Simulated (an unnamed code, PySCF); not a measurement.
A series of H-O bond dissociation energy values:

A. [H]/[C-]=[O+]/[H] (CH2O) -> [CH-]=[O+] (CHO) + H atom
B. C[Si](C)(O)O -> C[Si](C)([O])O + H atom
C. O (H2O) -> [OH] (HO) + H atom
D. CC(C)CO → CC(C)C[O] + H atom

Quantity: bond dissociation energy (enthalpy at 298 K, with B3LYP-D3(BJ) rigid-rotor harmonic-oscillator terms), kJ/mol. Each molecule is optimised on its own at B3LYP-D3(BJ)/def2-TZVP (unnamed code), one conformer each, not searched for the lowest. Frequencies are from the unnamed code or PySCF. Unstable Hartree-Fock reference: [H]/[C-]=[O+]/[H] (CH2O). Correlated levels leave the core frozen unless marked. Open shells are spin-unrestricted. No spin-orbit coupling. Non-relativistic. CBS marks a two-point X^-3 extrapolation of the correlation energy; Hartree-Fock from the larger set.

|  | HF/cc-pV(Q+d)Z (unnamed code) | r2SCANh-D4/def2-TZVPD (unnamed code + dftd4) | B2GP-PLYP-D4/def2-TZVPD (unnamed code + dftd4) | CCSD(T)/CBS(cc-pV(T+d)Z,cc-pV(Q+d)Z) (unnamed code) |
|---|---|---|---|---|
| A | 82.1 | 125.9 | 130.4 | 152.8 |
| B | 349.1 | 466.8 | 484.3 | 500.0 |
| C | 336.0 | 472.3 | 481.5 | 496.8 |
| D | 292.4 | 404.3 | 423.5 | 439.2 |
